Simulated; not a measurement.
`O[Si](O)(Cl)[SiH](F)Cl` + `CC(C)O[SiH2]Cl` → `O[Si](O)(Cl)[SiH2]Cl` + `CC(C)O[SiH](F)Cl`  (redistribution)

Gas-phase electronic energies from the program, PBE0-D4/def2-TZVP geometries. CCSD(T)/CBS is the MP2 limit (def2-TZVPP, def2-QZVPP) plus CCSD(T) − MP2 in def2-TZVPP, frozen cores. One conformer a species, not always the lowest.

```json
{"level": "SCS-MP2/def2-TZVPP", "ΔE (kJ/mol)": "-23.7"}
{"level": "HF/def2-QZVPP", "ΔE (kJ/mol)": "-26.1"}
```

Problem. What does CCSD(T)/CBS give? (Estimate.)

Solution. The calculation gave: -25.3 kJ/mol. The listed levels differ from it by 1.6, -0.8 kJ/mol.

Largest T1 diagnostic among the species: 0.011.

CCSD(T)/CBS has its own doubt, a few kJ/mol and more with outer-core shells, so smaller differences from it don't rank the levels.

Wall-clock times of runs on species here: PBE0-D4/def2-TZVP relaxation (4 runs), 24 s to 2.9 min each. They ran on one NVIDIA H100 GPU, with 2 threads of AMD EPYC 7R13. Shared hosts and GPUs; development build.
